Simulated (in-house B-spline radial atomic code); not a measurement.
Ionisation energies along the 37-electron series, configuration 1s2 2s2 2p6 3s2 3p6 3d10 4s2 4p6 4d3/2(1), as differences of self-consistent energies. Dirac energy differences include first-order Breit, QED and recoil terms. NIST's values go from ground level to ground level; the uncertainty of those that are theory runs from under 0.1 % in few-electron ions to several per cent in heavy many-electron ones. Computed with a radial B-spline atomic code at the basis-set limit: Dirac-Hartree-Fock, jj configuration that fills j = l - 1/2 first, finite nuclei.

```csv
ion,configuration after,ionisation energy (eV),IE/(q+1)² (eV),-ε less Coulomb ΔSCF (eV),Breit and QED recoil part (eV),tabulated value (eV),tabulated kind,computed minus tabulated (eV)
Ir40+,[Ar] 3d10 4s2 4p6,1857.2,1.1048,0.83958,-1.1437,1857,tabulated theory,0.2
Pt41+,[Ar] 3d10 4s2 4p6,?,?,?,?,?,tabulated theory,?
Au42+,[Ar] 3d10 4s2 4p6,2025.9,1.0957,0.84917,-1.3044,2026,tabulated theory,-0.1
Hg43+,[Ar] 3d10 4s2 4p6,2113.0,1.0914,0.85384,-1.39,2113,tabulated theory,0.0
Tl44+,[Ar] 3d10 4s2 4p6,2201.9,1.0874,0.85844,-1.4791,2202,tabulated theory,-0.1
Pb45+,[Ar] 3d10 4s2 4p6,?,?,?,?,?,tabulated theory,?
Bi46+,[Ar] 3d10 4s2 4p6,2385.2,1.0798,0.86743,-1.6684,2385,tabulated theory,0.2
Po47+,[Ar] 3d10 4s2 4p6,2479.7,1.0762,0.87183,-1.7688,2480,tabulated theory,-0.3
```

Task: Fill in the row of Pt41+.

Result: ionisation energy (eV): 1940.7; IE/(q+1)² (eV): 1.1002; -ε less Coulomb ΔSCF (eV): 0.84441; Breit and QED recoil part (eV): -1.2224; tabulated value (eV): 1941; computed minus tabulated (eV): -0.3.

Task: Fill in the row of Pb45+.

Result: ionisation energy (eV): 2292.7; IE/(q+1)² (eV): 1.0835; -ε less Coulomb ΔSCF (eV): 0.86297; Breit and QED recoil part (eV): -1.5719; tabulated value (eV): 2292; computed minus tabulated (eV): 0.7.

Timing: 16 timed runs behind this took 0.35 to 1.1 s of wall time each (median 0.54 s), on one thread (processor not recorded).
